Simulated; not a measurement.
`CBOC` + HBr → `COBBr` + CH₄ at 400 K and 1 bar (ligand exchange at a B–C bond).

Gas-phase electronic energies from the program, PBE0-D4/def2-TZVP geometries. CCSD(T)/CBS adds triple-zeta CCSD(T) − MP2 to the extrapolated MP2 energy (def2 sets, frozen cores). This one scheme is used for every species. For Br outer-core shells are correlated without core-valence functions, which leaves a few kJ/mol of doubt a bond. Scalar relativity is left out up to krypton. Each species was taken in one conformer, which may not be the lowest.

```
species  CCSD(T)/CBS energy (Eh)  H − E (kJ/mol)  S (J/(mol·K))
 `CBOC`               -180.32625           269.6          337.7
    HBr              -2573.91920            27.6          207.2
`COBBr`              -2713.81497           172.9          338.6
    CH₄                -40.46206           131.3          197.2
```

H − E and S are ideal-gas, rigid-rotor, harmonic terms from PBE0-D4/def2-TZVP, for one conformer and one mirror image of each species. 1 Eh = 2625.50 kJ/mol, R = 8.31446 J/(mol·K).

Problem. By hand: ΔE, ΔH, ΔS and ΔG.

Solution. ΔE = (-2713.81497) + (-40.46206) − (-180.32625) − (-2573.91920) = -0.03158 Eh = -82.9 kJ/mol. Δ(H − E) = 172.9 + 131.3 − 269.6 − 27.6 = 7.0, so ΔH = -75.9 kJ/mol. ΔS = 338.6 + 197.2 − 337.7 − 207.2 = -9.1 J/(mol·K). ΔG = -75.9 − 400 × (-9.1)/1000 = -72.3 kJ/mol.

Problem. By hand: the equilibrium constant, and the temperature at which ΔG would vanish if ΔH and ΔS stayed fixed.

Solution. log₁₀ K = −ΔG/(RT ln 10) = 9.4. ΔG = 0 at ΔH/ΔS = 8341 K, far beyond where these terms or the molecules hold.

The number of gas molecules stays the same, so ΔS is small and ΔH decides. A doubt of 5 kJ/mol in ΔE shifts log₁₀ K by 0.7 here. Other conformers and mirror images would add mixing entropy, several J/(mol·K) or more a flexible species. These are equilibria of isolated gas molecules and say nothing of rates. Largest T1 diagnostic: 0.012 (customary marks: 0.02 for closed shells, 0.045 for open ones).

Wall-clock times of runs on species here (2 to 11 atoms): PBE0-D4/def2-TZVP relaxation (4 runs), 0.85 to 19 s each; PBE0-D4/def2-TZVP vibrational analysis (4 runs), 1.7 s to 2.5 min each. They ran on 2 threads of AMD EPYC 7R13 (where recorded). Some hosts were shared, so the times are rough. The program was a development build.
